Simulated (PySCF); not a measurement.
Cu(CO)(vinyl), C3H3CuO (singlet state).
Cartesian coordinates in Å at the PBE0-D3(BJ)/def2-SVP level; atoms count from 1:
```xyz
8
C3H3CuO angstrom
Cu    -0.0961   -0.4236    1.0218
C     -0.1303   -0.4165    2.8608
O     -0.1502   -0.4040    3.9905
C     -0.0572   -0.4177   -0.8832
C      0.1996    0.6567   -1.6486
H     -0.2544   -1.3432   -1.4496
H      0.4146    1.6475   -1.2275
H      0.2123    0.6150   -2.7479
```

Computed at PBE0/pcSseg-1 (pcSseg-2 on Cu) (PySCF, non-relativistic), with Q(63Cu) = −0.22 b, Q(17O) = −0.0256 b: Cu1, 63Cu (I = 3/2): χzz = 66.29 MHz, η = 0.089; O3, 17O (I = 5/2): χzz = 3.200 MHz, η = 0.069.

Problem. Where would the pure quadrupole (NQR) lines of 63Cu at Cu1 fall for the rigid, isolated species?

Solution. From ν = (|χ|/2)√(1 + η²/3): ν = 33.19 MHz (copper bonded to 2 C).

Problem. Where would the pure quadrupole (NQR) lines of 17O at O3 fall for the rigid, isolated species?

Solution. From the eigenvalues of H = χ/[4I(2I − 1)] × [3Iz² − I(I + 1) + η(Ix² − Iy²)], steps between neighbouring levels, labelled as for η = 0: ±1/2↔±3/2 0.482 MHz, ±3/2↔±5/2 0.959 MHz (oxygen bonded to C).

In a crystal, neighbours and librations shift these lines. With a basis this small, the couplings can be 20 % off. Field gradients at transition-metal nuclei can change strongly with the functional.

Cost: the PBE0/pcSseg-1 Cu:pcSseg-2 NMR shielding run behind this (8 atoms in its input) took 23 s of wall time on one thread of Arm Neoverse V1, with a peak memory of 0.83 GiB. The host was shared, so the time is rough.
